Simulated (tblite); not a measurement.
Compound: C₄H₁₁BO₂.
Geometry (GFN2-xTB, Å), atoms numbered from 1 in this order:
```
atom  x, y, z in Å
C1     2.7343   -0.0575   -0.4503
O2     1.3612   -0.1064   -0.1718
B3     0.7945   -1.0578    0.6131
O4    -0.5172   -1.0938    0.8761
C5    -1.4982   -0.1813    0.3995
C6    -1.5973   -0.2185   -1.1238
C7    -1.2274    1.2353    0.9008
H8     2.8801   -0.1410   -1.5308
H9     3.2772   -0.8646    0.0494
H10    3.1294    0.9044   -0.1118
H11    1.4347   -1.9147    1.1142
H12   -2.4424   -0.5434    0.8317
H13   -1.7668   -1.2384   -1.4606
H14   -2.4213    0.4065   -1.4586
H15   -0.6703    0.1447   -1.5580
H16   -1.1364    1.2356    1.9843
H17   -2.0432    1.8939    0.6134
H18   -0.2998    1.6034    0.4715
```

Computed with GFN2-xTB (tblite): harmonic, unscaled wavenumbers at the GFN2-xTB geometry, gas phase. Against measured fundamentals such values can be off by several per cent, at times by over 20. Modes of hydrogen on boron can be 10 to 20 % off. One conformer, not necessarily the lowest.

Harmonic wavenumbers (cm⁻¹): 64.3, 95.3, 128.3, 150.9, 196.4, 227.8, 247.3, 284.4, 360.9, 442.3, 454.2, 623.3, 793.3, 814.9, 933.6, 938.9, 968.6, 978.6, 1080.6, 1117.6, 1139.5, 1145.9, 1149.2, 1176.1, 1211.2, 1280.8, 1315.4, 1341.0, 1387.4, 1399.8, 1416.0, 1474.5, 1477.1, 1479.2, 1484.4, 1487.7, 1499.3, 2529.4, 2875.6, 2945.4, 2946.0, 2960.8, 3035.0, 3040.1, 3040.3, 3041.7, 3055.7, 3059.5.

A = 4297, B = 1588, C = 1556 MHz; mass 102.085 u (most abundant isotopes); point group Cs, symmetry number 1.

Q: What is the zero-point energy?

A: Half the sum of the wavenumbers: 33148 cm⁻¹ = 396.54 kJ/mol.

Q: Give the ideal-gas entropy at 200 K and 1 bar in the rigid-rotor, harmonic-oscillator model (classical rotation).

A: Translation 158.25, rotation 111.36, vibration 69.72: S = 339.3 J/(mol K).

Q: And Cp and H(200 K) − H(0)?

A: Cp = 109.93 J/(mol K), of which vibrations give 76.67 (their classical limit is 48 R = 399.1); H(200 K) − H(0) = 14.59 kJ/mol without the zero-point energy, 7.94 from vibrations.

Q: Which modes carry the vibrational entropy at 200 K?

A: 64.3 cm⁻¹: 14.80; 95.3 cm⁻¹: 11.61; 128.3 cm⁻¹: 9.27; 150.9 cm⁻¹: 8.03; 196.4 cm⁻¹: 6.10; 227.8 cm⁻¹: 5.08 J/(mol K); the other 42 give 14.83 together.

Q: What must be added to the electronic energy to get the Gibbs energy at 200 K and 1 bar?

A: ZPE + [H(200 K) − H(0)] − T·S = 396.54 + 14.59 − 67.87 = 343.26 kJ/mol.

Q: How do the functions run with temperature in this model?

A: 
```tsv
T (K)	S (J/(mol K))	Cp (J/(mol K))	H − H(0) (kJ/mol)	G − H(0) (kJ/mol)	ln q(vib)
150	310.0	94.5	9.47	-37.03	2.41
250	365.5	125.8	20.47	-70.91	4.80
298.15	389.1	142.3	26.93	-89.08	5.91
400	436.0	178.7	43.28	-131.13	8.23
600	520.7	240.0	85.45	-226.96	12.67
900	630.7	301.9	167.47	-400.14	19.03
```

q(vib) and H(0) count from the zero-point level.

Q: Blend soft modes into free rotors: weight 1/[1 + (100 cm⁻¹/ν̃)⁴] for the oscillator and the rest for a rotor with moment μB/(μ + B), μ = h/(8π²ν), B = 10⁻⁴⁴ kg m². What vibrational entropy results?

A: 67.16 J/(mol K) in place of 69.72, which changes −T·S at 200 K by +0.51 kJ/mol.

Hindered rotation and anharmonicity are outside this model. Other conformers, if any are populated, would add a mixing term that is left out.

Cost: the GFN2-xTB harmonic vibrations run behind this (18 atoms in its input) took 0.79 s of wall time on one thread of Arm Neoverse N1. The host was shared, so the time is rough.
